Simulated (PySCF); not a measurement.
## The 26-electron isoelectronic series, spin-free X2C

Calculated with PySCF 2.14 from differences of total energies of unrestricted determinants, without spin-orbit coupling. Each ion has its own even-tempered basis scaled to its charge (16s13p7d4f3g for the first); frozen: [Ne]. Ionisation energies in eV.

```
  ion  configuration      UHF  MP2 (outer shells)      LDA      PBE     PBE0   r2SCAN  NIST (with spin-orbit, Breit and QED)
Lr⁷⁷⁺  [Ar] 3d8 (3F)  10446.7             10448.2  10444.5  10445.1  10446.1  10448.6                        10310 ± 120 (t)
Rf⁷⁸⁺  [Ar] 3d8 (3F)  10706.2             10707.8  10703.9  10704.6  10705.6  10708.2                        10560 ± 120 (t)
Db⁷⁹⁺  [Ar] 3d8 (3F)  10969.0             10970.6  10966.6  10967.4  10968.4  10971.0                        10820 ± 140 (t)
Sg⁸⁰⁺  [Ar] 3d8 (3F)  11235.2             11236.7  11232.7  11233.5  11234.5  11237.1                        11080 ± 150 (t)
Hs⁸²⁺  [Ar] 3d8 (3F)  11777.5             11779.1  11774.9  11775.7  11776.7  11779.5                        11610 ± 170 (t)
Mt⁸³⁺  [Ar] 3d8 (3F)  12053.6             12055.2  12050.9  12051.8  12052.8  12055.6                        11870 ± 190 (t)
Ds⁸⁴⁺  [Ar] 3d8 (3F)  12333.2             12334.8  12330.4  12331.3  12332.4  12335.2                        12140 ± 200 (t)
```

Interpolate the row of Bh⁸¹⁺.

configuration [Ar] 3d8 (3F); UHF 11504.7; MP2 (outer shells) 11506.3; LDA 11502.1; PBE 11502.9; PBE0 11504.0; r2SCAN 11506.7; NIST (with spin-orbit, Breit and QED) 11340 ± 160 (t).

Each ion has its own basis, which adds noise of up to about 0.1 % along the series.

NIST values marked (s) are semi-empirical, (t) theoretical. Open shells are high-spin determinants of the terms that Hund's rules give; for the heavier ions, far from LS coupling, these are not the ground levels.

Spin-orbit coupling of the open shells is absent from the calculated values and included in NIST's; it grows fast with Z.
